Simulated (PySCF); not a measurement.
The same groups moved round the core (norbornane formyl+boryl). Isolated molecules, 0 K electronic values unless said otherwise. One relaxed conformer stands for each flexible species; it need not be the lowest. Strings in code marks are SMILES.

B3LYP has the VWN-RPA correlation part, as in Gaussian. Delta-SCF ions had no search for a lower state. Excitations are Tamm–Dancoff values on a coarser integration grid. The basis has no diffuse functions, so Rydberg states are missing or too high.

A: `B[C@@]12CC[C@@H](C[C@@H]1C=O)C2`
B: `B[C@@H]1C[C@H]2CC[C@@H]1[C@H]2C=O`
C: `B[C@@H]1[C@H]2CC[C@]1(C=O)CC2`
D: `B[C@@]1(C=O)C[C@@H]2CC[C@H]1C2`

### Question
Put the candidates in order of vertical ionisation energy (Delta-SCF), lowest first, for B3LYP-D3(BJ)/def2-TZVP // PBE0-D4/def2-SVP run with PySCF.

### Answer
D (9.21 eV), C (9.30 eV), A (9.38 eV), B (9.56 eV)
